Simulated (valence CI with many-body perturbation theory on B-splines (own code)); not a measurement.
# Ladder of approximations for Rf XCI

Computed by relativistic CI+MBPT: four valence electrons over a frozen Dirac-Fock core [Ne], radial functions for each j: 11 s, 11 p, 9 d, 7 f, 5 g, 2 h, 1 i, with the one-electron correlation potential Σ1, the two-electron term Σ2, the three-electron term Σ3, Breit, model QED; selected CI, second order for the rest (own B-spline code, finite nucleus).

No measured spectrum was set against this ion. As an estimate, large intervals hold to a few tenths of a per cent, small ones and those within an open d or f shell to about a per cent.

Each rung adds one term. CI alone is the Dirac-Coulomb CI over the frozen core; QED comes last and gives the full result, which names the levels. Energies are above (3s^2 3p1/2^2) J=0 on the same rung, in eV.

Levels are named by their leading jj configuration (3d3/2^4 stands for four electrons in 3d with j = 3/2), which in mixed levels can hold well under half, so a name can repeat and another be missing. Letters in brackets count levels of one name in rising energy.

| Level | CI alone | + Σ1 | + Σ2 | + Σ3 | + Breit | Full |
| --- | --- | --- | --- | --- | --- | --- |
| (3s^2 3p1/2 3p3/2) J=1 | 1988.2 | 1988.7 | 1989.1 | 1989.1 | 1966.5 | 1966.6 |
| (3s^2 3p1/2 3p3/2) J=2 | 2002.2 | 2002.8 | 2003.2 | 2003.1 | 1979.0 | 1979.1 |
| (3s 3p1/2^2 3p3/2) J=2 | 2291.7 | 2291.8 | 2292.0 | 2292.1 | 2283.3 | 2268.9 |
| (3s 3p1/2^2 3p3/2) J=1 | 2324.3 | 2324.4 | 2324.5 | 2324.5 | 2312.3 | 2301.0 |
| (3s^2 3p1/2 3d3/2) J=2 | 2335.1 | 2335.3 | 2335.4 | 2335.2 | 2310.8 | 2306.0 |
| (3s^2 3p1/2 3d3/2) J=1 | 2417.2 | 2417.4 | 2416.6 | 2416.4 | 2398.3 | 2390.3 |
| (3s 3p1/2^2 3d3/2) J=1 | 2643.1 | 2642.9 | 2642.7 | 2642.6 | 2635.7 | 2616.3 |
| (3s 3p1/2^2 3d3/2) J=2 | 2656.9 | 2656.7 | 2656.5 | 2656.4 | 2648.1 | 2628.7 |
| (3s^2 3p1/2 3d5/2) J=2 | 2760.4 | 2761.0 | 2760.7 | 2760.5 | 2730.0 | 2726.4 |
| (3s^2 3p1/2 3d5/2) J=3 | 2767.1 | 2767.6 | 2767.5 | 2767.3 | 2734.2 | 2730.7 |
| (3s 3p1/2^2 3d5/2) J=3 | 3065.3 | 3065.4 | 3065.0 | 3064.8 | 3048.3 | 3029.8 |
| (3s 3p1/2^2 3d5/2) J=2 | 3087.5 | 3087.6 | 3087.2 | 3087.0 | 3071.7 | 3053.1 |
| (3s^2 3p3/2^2) J=2 | 4003.2 | 4004.3 | 4005.1 | 4005.0 | 3960.0 | 3960.1 |
| (3s^2 3p3/2^2) J=0 | 4032.7 | 4033.8 | 4034.5 | 4034.5 | 3991.3 | 3991.4 |
| (3s 3p1/2 3p3/2^2) J=2 [a] | 4259.3 | 4260.0 | 4260.8 | 4260.9 | 4230.1 | 4216.0 |
| (3s 3p1/2 3p3/2^2) J=3 | 4293.6 | 4294.3 | 4294.9 | 4295.0 | 4261.2 | 4247.1 |
| (3s 3p1/2 3p3/2^2) J=0 | 4299.9 | 4300.6 | 4301.4 | 4301.4 | 4269.8 | 4257.7 |
| (3s 3p1/2 3p3/2^2) J=2 [b] | 4322.5 | 4323.2 | 4323.6 | 4323.6 | 4286.2 | 4276.0 |
| (3s 3p1/2 3p3/2^2) J=1 [a] | 4326.8 | 4327.5 | 4327.9 | 4327.9 | 4292.6 | 4281.6 |
| (3s 3p1/2 3p3/2^2) J=1 [b] | 4350.6 | 4351.3 | 4351.4 | 4351.4 | 4321.6 | 4306.9 |
| (3s^2 3p3/2 3d3/2) J=3 | 4384.4 | 4385.1 | 4385.2 | 4385.0 | 4338.1 | 4333.2 |
| (3s^2 3p3/2 3d3/2) J=0 | 4399.6 | 4400.3 | 4400.2 | 4400.0 | 4359.9 | 4352.8 |
| (3s^2 3p3/2 3d3/2) J=1 | 4401.2 | 4401.9 | 4401.6 | 4401.4 | 4361.6 | 4353.3 |
| (3s^2 3p3/2 3d3/2) J=2 | 4405.1 | 4405.8 | 4405.4 | 4405.2 | 4366.4 | 4356.7 |
| (3s 3p1/2 3p3/2 3d3/2) J=2 [a] | 4587.4 | 4587.7 | 4588.3 | 4588.3 | 4558.8 | 4539.1 |
| (3s 3p1/2 3p3/2 3d3/2) J=0 | 4592.9 | 4593.2 | 4593.9 | 4593.9 | 4565.8 | 4546.4 |
| (3s 3p1/2 3p3/2 3d3/2) J=1 [a] | 4597.7 | 4598.0 | 4598.6 | 4598.5 | 4568.7 | 4549.4 |
| (3s 3p1/2 3p3/2 3d3/2) J=3 [a] | 4609.8 | 4610.1 | 4610.6 | 4610.5 | 4577.7 | 4558.4 |
| (3s 3p1/2 3p3/2 3d3/2) J=4 | 4640.0 | 4640.3 | 4640.7 | 4640.6 | 4604.9 | 4585.6 |
| (3s 3p1/2 3p3/2 3d3/2) J=2 [b] | 4635.8 | 4636.1 | 4636.2 | 4636.2 | 4612.2 | 4588.3 |
| (3s 3p1/2 3p3/2 3d3/2) J=2 [c] | 4655.3 | 4655.6 | 4655.7 | 4655.6 | 4621.3 | 4603.9 |

Task: How does the ionisation energy move along the ladder, and which term matters most?

Result: CI alone 15795, + Σ1 15797, + Σ2 15797, + Σ3 15797, + Breit 15758, + QED 15754 eV. The largest step is Breit, -39 eV. NIST lists 15800 ± 300 eV (theoretical).

The run behind this needed 3 min (wall time) on one thread of Arm Neoverse V2. The host was shared, so the time is rough.
